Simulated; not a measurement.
All-electron atom: Fr25+ in [Kr] 4d10 4f14 5s2. All-electron calculation, Dirac Kohn-Sham, LB94 model potential, spin-unpolarised, spherical densities, finite nucleus; Fermi nuclear charge, rms radius 5.6951 fm. Program: a radial shooting solver on a logarithmic mesh with Libxc functionals.

Unscreened Slater integrals over Kohn-Sham orbitals (eV). Large and small components are both included.

integral,value
"F0(5s1/2,5s1/2)",35.669
"F0(5s1/2,4f7/2)",42.584
"G3(5s1/2,4f7/2)",5.2770
"F0(5s1/2,4f5/2)",42.696
"G3(5s1/2,4f5/2)",5.1654
"F0(5s1/2,4d5/2)",42.507
"G2(5s1/2,4d5/2)",5.1900
"F0(4f7/2,4f7/2)",64.222
"F2(4f7/2,4f7/2)",33.102
"F4(4f7/2,4f7/2)",21.365
"F6(4f7/2,4f7/2)",15.553
"F0(4f7/2,4f5/2)",64.636
"F2(4f7/2,4f5/2)",33.271
"F4(4f7/2,4f5/2)",21.464
"G2(4f7/2,4f5/2)",33.013
"G4(4f7/2,4f5/2)",21.305
"G6(4f7/2,4f5/2)",15.509
"F0(4f7/2,4d5/2)",63.029
"F2(4f7/2,4d5/2)",31.385
"F4(4f7/2,4d5/2)",20.343
"G1(4f7/2,4d5/2)",34.455
"G3(4f7/2,4d5/2)",22.881
"G5(4f7/2,4d5/2)",16.542
"F0(4f5/2,4f5/2)",65.061
"F2(4f5/2,4f5/2)",33.452
"F4(4f5/2,4f5/2)",21.573
"F0(4f5/2,4d5/2)",63.407
"F2(4f5/2,4d5/2)",31.443
"F4(4f5/2,4d5/2)",20.341
"G1(4f5/2,4d5/2)",34.229
"G3(4f5/2,4d5/2)",22.746
"G5(4f5/2,4d5/2)",16.448
"F0(4d5/2,4d5/2)",62.722
"F2(4d5/2,4d5/2)",32.004
"F4(4d5/2,4d5/2)",21.596

Run time: the run behind this took 0.21 s on one thread (processor not recorded).
